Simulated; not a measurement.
Species: Db VII. Configuration: [Rn] 5f13.

Method: Dirac Kohn-Sham, PBEsol, spin-unpolarised, spherical densities, point nucleus; open shells fill j = l - 1/2 first; computed with a radial shooting solver on a logarithmic mesh with Libxc functionals.

Energy parts (eV):
part                       energy
total                 -1082363.14
kinetic                1466100.51
electron-nucleus      -2918407.45
Hartree                 386451.78
exchange-correlation    -16507.97

Orbitals (lengths in bohr, moments of r in powers of bohr; r(max) is where P^2 peaks):
orbital,occ.,eigenvalue (eV),<1/r>,<r>,r(max),small-component weight
1s1/2,2,-161840.4,161.9,0.01100,0.006167,1.76e-01
2s1/2,2,-31947.90,42.30,0.04530,0.03896,4.28e-02
2p1/2,2,-30902.38,42.03,0.03590,0.02652,4.29e-02
2p3/2,4,-23312.90,26.61,0.04810,0.03735,3.38e-02
3s1/2,2,-8446.348,15.01,0.1192,0.1113,1.49e-02
3p1/2,2,-7978.223,14.85,0.1111,0.1021,1.49e-02
3p3/2,4,-6169.680,10.74,0.1329,0.1233,1.22e-02
3d3/2,4,-5482.541,10.65,0.1136,0.09370,1.21e-02
3d5/2,6,-5150.820,9.959,0.1198,0.09904,1.15e-02
4s1/2,2,-2370.179,6.408,0.2564,0.2465,5.69e-03
4p1/2,2,-2152.921,6.274,0.2531,0.2416,5.57e-03
4p3/2,4,-1651.149,4.871,0.2938,0.2810,4.54e-03
4d3/2,4,-1323.881,4.702,0.2862,0.2672,4.31e-03
4d5/2,6,-1238.017,4.458,0.2975,0.2777,4.09e-03
4f5/2,6,-806.8908,4.233,0.2781,0.2295,3.74e-03
4f7/2,8,-782.3640,4.141,0.2835,0.2339,3.65e-03
5s1/2,2,-625.5437,2.932,0.5147,0.4963,2.06e-03
5p1/2,2,-533.6543,2.810,0.5277,0.5046,1.94e-03
5p3/2,4,-397.4614,2.267,0.6112,0.5812,1.53e-03
5d3/2,4,-266.8148,2.055,0.6580,0.6084,1.30e-03
5d5/2,6,-246.9702,1.954,0.6849,0.6313,1.22e-03
6s1/2,2,-155.8500,1.261,1.089,1.015,5.51e-04
6p1/2,2,-125.8873,1.147,1.179,1.082,4.67e-04
6p3/2,4,-100.3606,0.9340,1.390,1.274,3.39e-04
5f5/2,6,-98.5178,1.522,0.8587,0.7116,7.79e-04
5f7/2,7,-95.0023,1.482,0.8797,0.7261,7.46e-04

The highest occupied level is 5f7/2 at -95.002 eV. The density falls to 0.001 e/bohr^3 at r = 2.82 bohr. For comparison, the ionisation energy in NIST's Atomic Spectra Database is 99 eV (theoretical). In exact Kohn-Sham theory the highest level is minus the ionisation energy, but local and semilocal functionals leave it too shallow, through self-interaction and a potential that decays too fast; potentials with the right tail come closer.

Beside tabulated values, note that spin-unpolarised runs miss the spin-polarisation part of the exchange energy of open shells.

The calculation behind this took 0.28 s on one thread (processor not recorded).
